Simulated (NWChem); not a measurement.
System: AlAsH4F2; SMILES of its parts [AsH3].[F][AlH][F]

The following NWChem deck was run.

```
start job
memory heap 200 mb stack 900 mb global 1100 mb
geometry units angstroms noautosym nocenter noautoz
  Al     0.027188    -1.353582     0.426536
  H      0.008285    -1.614246     1.982084
  F      1.445801    -1.572917    -0.421522
  F     -1.384152    -1.513217    -0.446777
  As     0.082667     1.351029     0.247405
  H     -1.044759     2.215109     0.779378
  H      0.109039     1.931624    -1.152888
  H      1.230004     2.171859     0.804710
end
basis spherical
  * library def2-svp
end
dft
  xc b3lyp
  iterations 150
end
property
  response 1 0.0773
end
task dft property
```

The geometry was optimised at B3LYP/6-31G* (spherical d).

Field at 589 nm.

What results follow from this input? (B3LYP/def2-SVP.) Quantities: isotropic polarisability (bohr³); anisotropy (bohr³).

The isotropic polarisability (bohr³) comes out as 50.3 and the anisotropy (bohr³) is 14.3.
